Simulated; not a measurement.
Am76+, configuration [Ar] 3d1.

Calculated with a radial shooting solver on a logarithmic mesh with Libxc functionals: non-relativistic Kohn-Sham, LDA (Slater exchange, Perdew-Wang correlation), spin-unpolarised, spherical densities, point nucleus; relativity is left out, which matters for an element this heavy.

Energy parts (hartree):
total: -20754.9878
kinetic: 20752.9236
electron-nucleus: -43249.1404
Hartree: 1948.3264
exchange-correlation: -207.0973

Orbitals (lengths in bohr, moments of r in powers of bohr):
orbital  occ.  eigenvalue (hartree)  <1/r>
1s          2             -4179.894  94.41
2s          2             -916.7733  22.62
2p          6             -897.6804  22.63
3s          2             -373.5857  9.533
3p          6             -365.8334  9.496
3d          1             -353.4168  9.401

The highest occupied level is 3d at -9617.0 eV. The electron density at the nucleus is 6.172e+05 e/bohr^3. For comparison, the ionisation energy in NIST's Atomic Spectra Database is 9960 eV (theoretical). In exact Kohn-Sham theory the highest level is minus the ionisation energy; the functional's error, spin-orbit coupling or QED terms that a run lacks, the filling of open shells and the uncertainty of a tabulated value can all part the two. Summed over all electrons, <r^2> = 0.2532 bohr^2, which gives a Langevin (diamagnetic) susceptibility term of -0.201 x 10^-6 cm^3/mol. Virial ratio -V/T = 2.00010.

Beside tabulated values, note that spin-unpolarised runs miss the spin-polarisation part of the exchange energy of open shells.

The run behind this took 0.05 s on one thread (processor not recorded).
